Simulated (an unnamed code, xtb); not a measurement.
One start relaxed at several levels (xtb for GFN2-xTB, else the unnamed code in def2-TZVP; the unnamed code runs restricted): C2H6F2Si (intended: SMILES C[Si](C)(F)F), bond C3-H9 stretched by 1.4 A.

```xyz
11

C      0.4991     0.9063    -1.3278
Si    -0.6426     0.0307    -0.1386
C      0.3627    -0.7583     1.2220
F     -1.7182     1.1436     0.5304
F     -1.5060    -1.1606    -0.9625
H      1.2068     0.1739    -1.7676
H     -0.0983     1.3751    -2.1363
H      1.0672     1.6897    -0.7854
H     -1.1721    -1.9354     2.8205
H      1.0705    -1.4904     0.7815
H      0.9308     0.0254     1.7637
```
Charge 0, spin multiplicity 1.

Bonds are judged by distance (1.2 times the sum of covalent radii, 1.32 for bridging hydrogen, 1.5 where pieces are held stiffly; atoms across a flat four-ring of two O, N, S or halogen bridges, and doubly bridged s-block atoms, are not joined).

```
level     first stationary point  lowering from it (kcal/mol)  final structure  point group  C–Si bonds (Å)  F–Si bonds (Å)   C–H bonds (Å)  lowest mode (cm⁻¹)  rough cost (core-s, shared machine)
--------  ----------------------  ---------------------------  ---------------  -----------  --------------  --------------  --------------  ------------------  -----------------------------------
GFN2-xTB                 minimum                          0.0       same bonds          C2v           1.885           1.608  1.086 to 1.087                  70                                    -
PBE                      minimum                          0.0       same bonds          C2v           1.857           1.616  1.099 to 1.100                 126                                  300
PBE0                     minimum                          0.0       same bonds          C2v           1.845           1.596  1.092 to 1.093                 131                                  500
```
